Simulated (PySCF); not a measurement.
Work out the structure from these simulated measurements.

Formula: C6H6N2S.

| Property | Result |
| --- | --- |
| Dipole | 2.59 D [B97-2/pcSseg-2] |
| NMR, other nuclei | isotropic shieldings of nuclei other than C and H, by class: -89 (1 N), 123 (1 N), 153 (1 S) ppm [GIAO B97-2/pcSseg-2] |
| Rotational structure | rotational constants A, B, C: 3.195, 0.952, 0.756 GHz [PBE0-D3(BJ)/def2-TZVP] |
| 13C NMR | chemical shifts (computed TMS as zero) by class: 209.5 (1 C), 160.9 (1 C), 150.5 (1 C), 147.1 (1 C), 140.4 (1 C), 128.7 (1 C) ppm [GIAO B97-2/pcSseg-2] |
| 1H NMR | chemical shifts (computed TMS as zero) by class: 9.08 (1 H), 8.98 (1 H), 8.94 (1 H), 7.45 (1 H), 7.05 (1 H), 6.75 (1 H) ppm [GIAO B97-2/pcSseg-2] |

The electronic properties come from PySCF, for the isolated species, density fitting. Levels stand in brackets. One conformer (not necessarily the lowest) at the PBE0-D3(BJ)/def2-TZVP geometry, without solvent, vibrations or thermal averaging. NMR values are class means; diastereotopic atoms form classes of their own.

**Question.** Propose a structure and show how it fits.

**Answer.** Numbering: `[NH2:1][C:2](=[S:3])[c:4]1[cH:5][cH:6][cH:7][n:8][cH:9]1`. Its formula, C6H6N2S, gives 5 degrees of unsaturation: 1 ring and 4 π bonds in the structure found (Kekulé form). 6 carbons fall into 6 classes; from least to most shielded: thiocarbonyl carbon [C2] (209.5 ppm), aromatic CH next to a ring nitrogen [C7] (160.9 ppm), aromatic CH next to a ring nitrogen [C9] (150.5 ppm), aromatic CH carbon [C5] (147.1 ppm), substituted aromatic carbon [C4] (140.4 ppm), aromatic CH carbon [C6] (128.7 ppm). Hydrogen classes from least to most shielded: 1 H on an aromatic CH next to a ring nitrogen, C9 (9.08 ppm), 1 H on an aromatic CH next to a ring nitrogen, C7 (8.98 ppm), 1 H on an aromatic CH carbon, C5 (8.94 ppm), 1 H on an aromatic CH carbon, C6 (7.45 ppm), 1 H on a nitrogen bound to a thiocarbonyl carbon, N1 (7.05 ppm), 1 H on a nitrogen bound to a thiocarbonyl carbon, N1 (6.75 ppm). The other shieldings belong to: -89 ppm, pyridine-type nitrogen [N8]; 123 ppm, nitrogen bound to a thiocarbonyl carbon [N1]; 153 ppm, thiocarbonyl sulfur [S3]. The optimised geometry has point group C1 and is an asymmetric top. Structure: `NC(=S)c1cccnc1`. Computed isomers that give other values at the same levels: `NC(=S)c1ccncc1` (13C chemical shifts (computed TMS as zero) by class: 211.1 (1 C), 158.6 (2 C), 152.4 (1 C), 125.9 (2 C) ppm). The assignments are read from this structure; whether some other isomer fits the data as well wasn't checked.

The values belong to the conformer `[NH2:1][C:2](=[S:3])[c:4]1[cH:5][cH:6][cH:7][n:8][cH:9]1`: N1–C2–C4–C5 153°, H–N1–C2–S3 168°, H–N1–C2–S3 2°.

Wall-clock times with 15 atoms in the input: B97-2/pcSseg-2 NMR shielding (2 runs), 2.5 to 2.6 min each; PBE0-D3(BJ)/def2-TZVP geometry optimisation, 11 min. They ran on 2 threads of AMD EPYC or Intel Xeon at 2.5 GHz. This isn't a like-for-like benchmark. The hosts were shared with other jobs.
